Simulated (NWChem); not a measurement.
```json
[
 {"": "A", "SMILES": "O1C[SiH](F)C1", "formula": "C2H5FOSi", "geometry optimised at": "PBE0/def2-SVP"},
 {"": "B", "SMILES": "OC(=O)[SiH2]C", "formula": "C2H6O2Si", "geometry optimised at": "B3LYP/6-31G* (spherical d)"},
 {"": "C", "SMILES": "F[Si@H]1CCO1", "formula": "C2H5FOSi", "geometry optimised at": "PBE0/def2-SVP"},
 {"": "D", "SMILES": "C(=C\\O[SiH3])/F", "formula": "C2H5FOSi", "geometry optimised at": "PBE0/def2-SVP"}
]
```

### Question
Rank by dipole moment, lowest first, as NWChem gives it at TPSSh/def2-TZVP. Flexible species stand in one conformer each, which need not be the lowest.

### Answer
A (0.27 D), B (1.00 D), D (1.57 D), C (2.36 D)
